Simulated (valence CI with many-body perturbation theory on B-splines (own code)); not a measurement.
Level structure of Ds95+

Method: valence CI with perturbative core correlation (CI+MBPT): five valence electrons over a frozen Dirac-Fock core [Ne], radial functions for each j: 9 s, 9 p, 8 d, 6 f, 3 g, 1 h, with the one-electron correlation potential Σ1, the two-electron term Σ2, the three-electron term Σ3, Breit, model QED; selected CI, second order for the rest, scaled by the run's own slope (own B-spline code, finite nucleus).

No measured spectrum was set against this ion. As an estimate, large intervals hold to a few tenths of a per cent, small ones and those within an open d or f shell to about a per cent. Among the levels kept, up to 1300 cm⁻¹ of a level comes from second order outside the variational space, and about a tenth of that is noise between levels of different J, which matters for small intervals.

Levels 1 to 34 of 34, with energies above the lowest level, (3s^2 3p1/2^2 3p3/2) J=3/2. "Leading %" is the weight of the configuration and term that name the level; weights of strongly mixed levels are sums over their largest components and can fall short, so below about 35 % the name and the second component can differ from the true leading terms, or belong to a minority configuration. In the jj column 3d3/2^4 stands for four electrons in 3d with j = 3/2. Lifetimes count E1, E2, E3, M1 and M2 decay at the calculated energies, and are blank where another channel may lead or the interval is too uncertain; long ones can be off by a factor of two.

```csv
No.,Configuration,Term,J,E (eV),Leading %,Leading jj,Lifetime,Second component
1,3s2 3p3,2P°,3/2,0.0,50,3s^2 3p1/2^2 3p3/2 (100 %),,28 % 3s2 3p3 2D°
2,3s2 3p2 3d,2D,3/2,386.6,44,3s^2 3p1/2^2 3d3/2 (100 %),30.8 ps,32 % 3s2 3p2 3d 4F
3,3s2 3p2 3d,2D,5/2,911.3,37,3s^2 3p1/2^2 3d5/2 (100 %),348 fs,18 % 3s2 3p2 3d 4D
4,3s2 3p3,4S°,3/2,2667.0,55,3s^2 3p1/2 3p3/2^2 (100 %),6.35 ps,44 % 3s2 3p3 2D°
5,3s2 3p3,2D°,5/2,2682.9,100,3s^2 3p1/2 3p3/2^2 (100 %),9.55 ps,
6,3s2 3p3,2P°,1/2,2710.2,100,3s^2 3p1/2 3p3/2^2 (100 %),9.94 ps,
7,3s 3p4,4P,5/2,3001.0,62,3s 3p1/2^2 3p3/2^2 (92 %),70.3 fs,30 % 3s 3p4 2D
8,3s2 3p2 3d,4F,3/2,3032.8,24,3s^2 3p1/2 3p3/2 3d3/2 (63 %),80.1 fs,20 % 3s 3p4 2P
9,3s2 3p2 3d,4F,5/2,3044.2,47,3s^2 3p1/2 3p3/2 3d3/2 (97 %),6.85 ps,41 % 3s2 3p2 3d 2F
10,3s2 3p2 3d,4D,1/2,3046.3,38,3s^2 3p1/2 3p3/2 3d3/2 (57 %),71.4 fs,28 % 3s 3p4 2S
11,3s2 3p2 3d,4D,1/2,3055.1,42,3s^2 3p1/2 3p3/2 3d3/2 (65 %),198 fs,23 % 3s 3p4 2S
12,3s2 3p2 3d,4D,3/2,3056.9,22,3s^2 3p1/2 3p3/2 3d3/2 (75 %),60.9 fs,22 % 3s2 3p2 3d 2D
13,3s2 3p2 3d,2G,7/2,3061.7,58,3s^2 3p1/2 3p3/2 3d3/2 (100 %),47.6 ps,25 % 3s2 3p2 3d 2F
14,3s2 3p2 3d,2D,5/2,3121.1,37,3s^2 3p1/2 3p3/2 3d3/2 (95 %),6.65 fs,24 % 3s2 3p2 3d 2F
15,3s2 3p2 3d,2P,1/2,3147.3,31,3s^2 3p1/2 3p3/2 3d3/2 (77 %),4.42 fs,25 % 3s2 3p2 3d 4P
16,3s2 3p2 3d,2D,3/2,3155.6,22,3s^2 3p1/2 3p3/2 3d3/2 (62 %),2.94 fs,21 % 3s 3p4 2P
17,3s 3p3 3d,4D°,5/2,3381.8,28,3s 3p1/2^2 3p3/2 3d3/2 (97 %),1.68 ps,15 % 3s 3p3 3d 6D°
18,3s 3p3 3d,4D°,3/2,3384.2,29,3s 3p1/2^2 3p3/2 3d3/2 (97 %),321 fs,17 % 3s 3p3 3d 6D°
19,3s 3p3 3d,4P°,1/2,3390.4,47,3s 3p1/2^2 3p3/2 3d3/2 (99 %),1.64 ps,23 % 3s 3p3 3d 6D°
20,3s 3p3 3d,2F°,7/2,3400.9,28,3s 3p1/2^2 3p3/2 3d3/2 (99 %),2.81 ps,21 % 3s 3p3 3d 4F°
21,3s 3p3 3d,2D°,3/2,3424.6,19,3s 3p1/2^2 3p3/2 3d3/2 (79 %),58.4 fs,11 % 3s 3p3 3d 4D°
22,3s2 3p 3d2,4G°,5/2,3425.6,32,3s^2 3p1/2 3d3/2^2 (63 %),113 fs,24 % 3s2 3p 3d2 2F°
23,3s 3p3 3d,4D°,1/2,3446.2,36,3s 3p1/2^2 3p3/2 3d3/2 (78 %),23.1 fs,25 % 3s 3p3 3d 2P°
24,3s 3p3 3d,2F°,5/2,3472.3,20,3s 3p1/2^2 3p3/2 3d3/2 (66 %),5.81 fs,17 % 3s2 3p 3d2 4G°
25,3s2 3p 3d2,2P°,1/2,3538.6,39,3s^2 3p1/2 3d3/2^2 (77 %),4.62 fs,27 % 3s2 3p 3d2 4D°
26,3s2 3p2 3d,4D,7/2,3546.7,49,3s^2 3p1/2 3p3/2 3d5/2 (100 %),10.2 ps,36 % 3s2 3p2 3d 4F
27,3s2 3p 3d2,2D°,3/2,3550.2,33,3s^2 3p1/2 3d3/2^2 (77 %),2.99 fs,24 % 3s2 3p 3d2 4F°
28,3s2 3p2 3d,2G,9/2,3565.0,66,3s^2 3p1/2 3p3/2 3d5/2 (100 %),79.4 ps,34 % 3s2 3p2 3d 4F
29,3s2 3p2 3d,2P,3/2,3570.1,48,3s^2 3p1/2 3p3/2 3d5/2 (100 %),418 fs,22 % 3s2 3p2 3d 4P
30,3s2 3p2 3d,2F,5/2,3575.9,41,3s^2 3p1/2 3p3/2 3d5/2 (100 %),479 fs,24 % 3s2 3p2 3d 2D
31,3s2 3p2 3d,4P,5/2,3599.4,42,3s^2 3p1/2 3p3/2 3d5/2 (99 %),178 fs,38 % 3s2 3p2 3d 2D
32,3s2 3p2 3d,2F,7/2,3606.8,70,3s^2 3p1/2 3p3/2 3d5/2 (100 %),206 fs,17 % 3s2 3p2 3d 4F
33,3s2 3p2 3d,2D,3/2,3622.5,59,3s^2 3p1/2 3p3/2 3d5/2 (100 %),291 fs,23 % 3s2 3p2 3d 2P
34,3s2 3p2 3d,2P,1/2,3625.5,54,3s^2 3p1/2 3p3/2 3d5/2 (99 %),236 fs,39 % 3s2 3p2 3d 2S
```

The ionisation energy to 3s2 3p2 3P_0 of the next ion comes out as 15463 eV (NIST: 15500 ± 400 eV (theoretical)). All 34 levels together are meant to be complete up to 3743.3 eV.

The run behind this took 28 s on one thread of Intel Xeon 6975P-C (Granite Rapids). The host was shared with other jobs.
